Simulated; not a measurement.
Species: Th14+. Configuration: [Xe] 4f14 5d8. Calculated with a radial shooting solver on a logarithmic mesh with Libxc functionals: scalar-relativistic Kohn-Sham, BLYP, spin-polarised, spherical densities, finite nucleus; open shells are filled with parallel spins first (spin-orbit coupling, left out, can overturn this in heavy ions); Fermi nuclear charge, rms radius 5.7848 fm.

Unscreened Slater integrals over Kohn-Sham orbitals (cm^-1). They are taken over the spin-up orbitals.

integral    value
F0(5d,5d)  225440
F2(5d,5d)  120680
F4(5d,5d)   82830
F0(5d,5p)  239310
F2(5d,5p)  126480
G1(5d,5p)  157980
G3(5d,5p)  100220
F0(5d,5s)  248900
G2(5d,5s)  112190
F0(5p,5p)  257110
F2(5p,5p)  139340
F0(5p,5s)  269970
G1(5p,5s)  180200
F0(5s,5s)  285960

Derived for the open shells (J is the average intra-shell exchange parameter used in DFT+U). 5d: Racah B = F2/49 - 5 F4/441 = 1524 cm^-1, C = 35 F4/441 = 6574 cm^-1, C/B = 4.31, F4/F2 = 0.686, J = (F2 + F4)/14 = 14540 cm^-1.

Timing: the run behind this took 0.28 s (wall time) on one thread (processor not recorded).
